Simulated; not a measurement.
Results at the PBE0-D4/def2-TZVP geometry: HOMO–LUMO gap (ωB97M-V/def2-TZVPP) 10.64 eV; LUMO energy (ωB97M-V/def2-TZVPP) 1.57 eV; LUMO energy (B3LYP/def2-TZVPP) -0.37 eV.

Each molecule was computed in one conformer, which needn't be the lowest.

Which molecule gave them?
A. `NC([SiH3])S[SiH3]`
B. `COC1=CC1`
C. `[F][Al]1[SiH2]C[SiH2]1`
D. `C[SiH](O)I`

A. The others give `C[SiH](O)I`: 11.52, 1.85, -0.21; `COC1=CC1`: 11.51, 2.89, 0.84; `[F][Al]1[SiH2]C[SiH2]1`: 8.10, -0.44, -2.29.

B3LYP here is the variant with VWN-RPA as its local correlation; programs differ in this.

Wall-clock times of runs on species here: PBE0-D4/def2-TZVP relaxation (4 runs), 17 to 48 s each. They ran on 2 to 4 threads of AMD EPYC 7R13 or Arm Neoverse V1, plus one NVIDIA H100 GPU for one of the runs. Shared hosts and GPUs; development build.
